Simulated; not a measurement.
The numbers below are computed, except where a source is named.
Species: the mendelevium ion Md3+. Configuration: [Rn] 5f12 (the NIST ground configuration). Code: a radial shooting solver on a logarithmic mesh with Libxc functionals. Model: scalar-relativistic Kohn-Sham, Slater X-alpha with alpha = 0.667, spin-polarised, spherical densities, finite nucleus; open shells are filled with parallel spins first (spin-orbit coupling, left out, can overturn this in heavy ions); Fermi nuclear charge, rms radius 5.89 fm (estimated from 0.836 A^(1/3) + 0.57 fm).

Unscreened Slater integrals over Kohn-Sham orbitals (eV). They are taken over the spin-up orbitals.

| integral | value |
|---|---|
| F0(5f,5f) | 24.011 |
| F2(5f,5f) | 11.896 |
| F4(5f,5f) | 7.7704 |
| F6(5f,5f) | 5.7082 |
| F0(5f,6p) | 18.366 |
| F2(5f,6p) | 7.8673 |
| G2(5f,6p) | 4.8862 |
| G4(5f,6p) | 3.6403 |
| F0(5f,6s) | 21.517 |
| G3(5f,6s) | 6.5008 |
| F0(6p,6p) | 16.040 |
| F2(6p,6p) | 8.7762 |
| F0(6p,6s) | 17.651 |
| G1(6p,6s) | 10.702 |
| F0(6s,6s) | 20.144 |

Derived for the open shells (J is the average intra-shell exchange parameter used in DFT+U). 5f: F4/F2 = 0.653, F6/F2 = 0.480, J = (286 F2 + 195 F4 + 250 F6)/6435 = 0.9859 eV.

Run time: the calculation behind this took 0.41 s of wall time on one thread (processor not recorded).
